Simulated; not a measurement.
Q: The actinium ion Ac2+ is in [Rn] 7s1. All-electron calculation, Dirac Kohn-Sham, BLYP, spin-unpolarised, spherical densities, finite nucleus; Fermi nuclear charge, rms radius of each element as measured or else 0.836 A^(1/3) + 0.57 fm. Program: a radial shooting solver on a logarithmic mesh with Libxc functionals. Sub-shells are occupied by j as written (lower j first in brackets). One electron is removed from 6p3/2, 6p1/2, 6s1/2, 7s1/2 in turn, with full relaxation. Which removal costs least, and what does each cost?

A: 7s1/2 17.594 eV; 6p3/2 36.890 eV; 6p1/2 44.296 eV; 6s1/2 60.157 eV. The 7s1/2 electron leaves first.

Timing: 5 timed runs behind this needed 0.2 to 0.23 s of wall time each (median 0.2 s), on one thread (processor not recorded).
